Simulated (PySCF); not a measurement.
**A failing input for BrIO2**

```python
from pyscf import gto, dft

mol = gto.M(
    atom='I -0.6869 0 -0.4564; O -1.4601 1.4674 0.2765; O -1.4601 -1.4674 0.2765; Br 1.6968 0 0.6223',
    basis='def2-tzv2p',
    charge=0,
    spin=0,
    verbose=4,
)
mf = dft.RKS(mol, xc='pw6b95')
mf.kernel()
mf.dip_moment()
print('orbital energies (hartree):', mf.mo_energy[..., max(0, mol.nelec[1]-3):mol.nelec[0]+3].round(4))
```

```bash
$ OMP_NUM_THREADS=1 python input.py
```

The log, shortened:

```
KeyError: 'Basis set def2-tzv2p does not exist'

During handling of the above exception, another exception occurred:

pyscf.lib.exceptions.BasisNotFoundError: def2-tzv2p
```

Q: Which setting is at fault, why, and what does a mended input give?

A: The basis set (def2-tzv2p): PySCF finds no basis of that name for these elements; a set that covers every element, with its core potential where it needs one, cures it. With this edit
```diff
-     basis='def2-tzv2p',
+     basis='def2-svp',
+     ecp={'I': 'def2-svp'},
```
the run finishes: E(SCF) = -3023.141936 Eh, 14 cycles, μ(SCF) = 3.71 D.
